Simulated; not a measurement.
A set of 12 reactions (ligand exchange), with CCSD(T)/CBS values in kJ/mol:

```json
{"reaction": "`O[SiH](O)[SiH2][SiH3]` + `C[SiH](O)S` → `C[SiH](S)O[SiH3]` + `O[SiH](O)[SiH3]`", "ΔE": "-93.7"}
{"reaction": "`OCB(F)[SiH2]Cl` + `O[SiH2]F` → `F[SiH2]O[SiH2]Cl` + `OCBF`", "ΔE": "-145.9"}
{"reaction": "`[F][SnH2][Br]` + `N=C=O` → `O=C=[N][SnH2][F]` + HBr", "ΔE": "54.9"}
{"reaction": "`CN[SiH2][SiH2]N` + `[NH2][InH2]` → `N[SiH2][NH][InH2]` + `CN[SiH3]`", "ΔE": "-113.0"}
{"reaction": "`[GeH3]/[CH]=C1\\CS1` + `CN[SiH2]F` → `C[N]([GeH3])[SiH2]F` + `C=C1CS1`", "ΔE": "-11.4"}
{"reaction": "`[SiH3][GeH2][B](Cl)Cl` + `[OH][Sn][Cl]` → `[SiH3][O][Sn][Cl]` + `Cl[B](Cl)[GeH3]`", "ΔE": "-86.9"}
{"reaction": "`CSC(F)[SiH3]` + `[OH][Sc]([OH])[OH]` → `[OH][Sc]([OH])[O][SiH3]` + `CSCF`", "ΔE": "-133.5"}
{"reaction": "`BB[SiH2]F` + H₂Se → `F[SiH2][SeH]` + `BB`", "ΔE": "-72.7"}
{"reaction": "`C[CH2][GeH2][SiH3]` + `CC(=N)Cl` → `C/C(Cl)=N\\[SiH3]` + `C[CH2][GeH3]`", "ΔE": "-12.8"}
{"reaction": "`C[Si](C)(C)C[Si](C)(F)F` + H–F → `C[Si](F)(F)F` + `C[Si](C)(C)C`", "ΔE": "-136.7"}
{"reaction": "`C[SiH](O)[Si](O)(F)F` + HI → `C[SiH](O)I` + `O[SiH](F)F`", "ΔE": "-119.3"}
{"reaction": "`O[SiH2][SiH2]F` + `CO[SiH](O)O` → `CO[SiH](O)O[SiH2]O` + `F[SiH3]`", "ΔE": "-152.1"}
```

Computed with an electronic-structure code on PBE0-D4/def2-TZVP structures; ΔE is electronic, products minus reactants. CBS: MP2 limit from def2 TZ/QZ plus the TZ coupled-cluster correction, frozen cores. This one scheme is used for every species. Double bonds are as drawn, so ΔE can hold a change between cis and trans. Functionals use def2-TZVPP. B3LYP here is the variant with VWN-RPA as its local correlation; programs differ in this. Elements past krypton have def2 core potentials. For Br, Ge, I, In, Sc, Se, Sn outer-core shells are correlated without core-valence functions, which leaves a few kJ/mol of doubt a bond. Scalar relativity is left out up to krypton. Each species was taken in one conformer, which may not be the lowest. Close contacts that the SMILES don't draw, and that count in the energies: In···N 2.39 Å in `N[SiH2][NH][InH2]`.

Problem. Give the mean, mean absolute and largest difference (level minus CCSD(T)/CBS, kJ/mol) for: PBE-D4, r2SCAN-D4, PBE0-D4, B3LYP-D4, ωB97X-V, PBE, r2SCAN, B3LYP, HF/def2-TZVPP, MP2/def2-TZVPP, CCSD/def2-TZVPP, HF/def2-QZVPP, MP2/def2-QZVPP, MP2/CBS(def2). (Best estimate.)

Solution. The calculation gave: 
```csv
level,mean,mean absolute,largest
PBE-D4,18.7,18.7,33.3
r2SCAN-D4,5.2,6.2,12.1
PBE0-D4,12.1,12.1,22.7
B3LYP-D4,3.4,4.9,18.3
ωB97X-V,3.1,4.2,12.1
PBE,18.1,18.4,34.3
r2SCAN,4.8,6.5,11.6
B3LYP,2.5,7.1,-20.5
HF/def2-TZVPP,-16.7,16.7,-35.8
MP2/def2-TZVPP,-5.2,5.2,-9.2
CCSD/def2-TZVPP,-1.9,4.2,-8.8
HF/def2-QZVPP,-18.4,18.4,-38.6
MP2/def2-QZVPP,-5.8,5.9,-13.7
MP2/CBS(def2),-5.3,6.0,-16.4
```

The largest T1 diagnostic in the set is 0.018, for `N=C=O` (customary mark 0.02).

CCSD(T)/CBS is a level of theory with its own doubt, and the functionals carry their triple-zeta basis error, so these figures describe this set and don't rank the functionals.

Wall times of runs on species here (2 to 23 atoms): PBE-D4/def2-TZVPP single point (48 runs), 0.2 to 12 s each on 2 to 6 threads, plus one NVIDIA H100 GPU for 8 of the runs; r2SCAN-D4/def2-TZVPP single point (48 runs), 0.5 to 16 s each on 2 to 6 threads, plus one NVIDIA H100 GPU for 8 of the runs; wB97X-V/def2-TZVPP single point (48 runs), 0.4 to 21 s each on 2 to 6 threads, plus one NVIDIA H100 GPU for 8 of the runs; CCSD(T)/def2-QZVPP single point (12 runs), 0.75 to 78 s each on 2 to 4 threads, plus one NVIDIA H100 GPU for 5 of the runs; PBE0-D4/def2-TZVP relaxation (48 runs), 0.76 s to 6.5 min each on 2 to 6 threads, plus one NVIDIA H100 GPU for 9 of the runs; PBE0-D4/def2-TZVP vibrational analysis (35 runs), 1.2 s to 4.5 min each on 2 to 4 threads, plus one NVIDIA H100 GPU for 2 of the runs. They ran on various AMD EPYC, Arm Neoverse and Intel Xeon processors (where recorded). Some hosts and some GPUs were shared, and the program was a development build.
